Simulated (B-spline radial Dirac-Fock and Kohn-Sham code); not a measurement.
Relativistic shifts of the levels of Es⁷³⁺

System: the Es⁷³⁺ ion, configuration [Ar] 3d8.

Both columns are ΔSCF binding energies of the configuration average from a radial B-spline solver: non-relativistic Hartree-Fock with a point nucleus, and Dirac-Fock with a finite nucleus and the Coulomb interaction alone, averaged over the two j levels with weights 2j+1.

| shell | Hartree-Fock (eV) | Dirac-Fock (eV) | shift (eV) | shift (%) |
| --- | --- | --- | --- | --- |
| 1s | 122929.0 | 144856.9 | +21927.85 | +17.84 |
| 2s | 25994.6 | 32281.6 | +6286.91 | +24.19 |
| 2p | 25374.8 | 27664.2 | +2289.39 | +9.02 |
| 3s | 10138.5 | 11957.6 | +1819.08 | +17.94 |
| 3p | 9850.7 | 10632.6 | +781.94 | +7.94 |
| 3d | 9363.9 | 9458.3 | +94.32 | +1.01 |

Relativity binds 1s, 2s, 2p, 3s, 3p, 3d more strongly, among those listed most of all 2s in relative terms.

Values without a named source are computed, but for edge energies of neutral atoms, which are taken from tables.
